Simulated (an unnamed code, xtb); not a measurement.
One start relaxed at several levels (xtb for GFN2-xTB, else the unnamed code in def2-TZVP; correlated levels with the program's default frozen cores; the unnamed code runs restricted): MgBr2, start shape: linear.

```xyz
3

Mg     0.0000     0.0000     0.0000
Br     0.7819     1.6574     1.7446
Br    -0.7819    -1.6574    -1.7446
```
Charge 0, spin multiplicity 1.

MP2 started from a stationary point reached with PBE-D3(BJ)/def2-TZVP. The start has about D∞h symmetry, which a relaxation tends to keep; saddle points are then followed down their imaginary modes, and whether a run stops on one can hang on numerical noise. Bonds are judged by distance (1.2 times the sum of covalent radii, 1.32 for bridging hydrogen, 1.5 where pieces are held stiffly; atoms across a flat four-ring of two O, N, S or halogen bridges, and doubly bridged s-block atoms, are not joined).

```csv
level,first stationary point,lowering from it (kcal/mol),final structure,point group,Br–Mg bonds (Å),lowest mode (cm⁻¹),"rough cost (core-s, shared machine)"
GFN2-xTB,"saddle of order 2, 41i, 41i cm⁻¹",0.5,"same bonds, bent, 138°",C2v,2.352,41,-
PBE-D3(BJ),minimum,0.0,"same bonds, linear",D∞h,2.334,91,20
MP2,minimum,0.0,"same bonds, linear",D∞h,2.322,94,100 (from a pre-relaxed start)
```

MP2: Frozen core orbitals: 19, fewer than the noble-gas cores hold.
